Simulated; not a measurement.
Species: Hs+. Configuration: [Rn] 5f14 6d5 7s2. Calculated with a radial shooting solver on a logarithmic mesh with Libxc functionals: scalar-relativistic Kohn-Sham, LDA (Slater exchange, Perdew-Wang correlation), spin-polarised, spherical densities, finite nucleus; open shells are filled with parallel spins first (spin-orbit coupling, left out, can overturn this in heavy ions); Fermi nuclear charge, rms radius 5.97 fm (estimated from 0.836 A^(1/3) + 0.57 fm).

Unscreened Slater integrals over Kohn-Sham orbitals (eV). They are taken over the spin-up orbitals.

integral     value
F0(6d,6d)   12.710
F2(6d,6d)   6.7172
F4(6d,6d)   4.4683
F0(6d,7s)   10.647
G2(6d,7s)   3.9506
F0(6d,5f)   16.010
F2(6d,5f)   4.6349
F4(6d,5f)   2.2916
G1(6d,5f)   1.7330
G3(6d,5f)   1.4883
G5(6d,5f)   1.1796
F0(6d,6p)   14.823
F2(6d,6p)   7.0859
G1(6d,6p)   7.8012
G3(6d,6p)   4.8969
F0(7s,7s)   9.5669
F0(7s,5f)   12.176
G3(7s,5f)  0.55534
F0(7s,6p)   11.596
G1(7s,6p)   1.3475
F0(5f,5f)   30.622
F2(5f,5f)   15.491
F4(5f,5f)   10.270
F6(5f,5f)   7.6072
F0(5f,6p)   22.127
F2(5f,6p)   9.0535
G2(5f,6p)   4.7221
G4(5f,6p)   3.6819
F0(6p,6p)   18.936
F2(6p,6p)   10.374

Derived for the open shells (J is the average intra-shell exchange parameter used in DFT+U). 6d: Racah B = F2/49 - 5 F4/441 = 0.08642 eV, C = 35 F4/441 = 0.3546 eV, C/B = 4.10, F4/F2 = 0.665, J = (F2 + F4)/14 = 0.7990 eV.

Cost: the calculation behind this needed 2.8 s of wall time on one thread (processor not recorded).
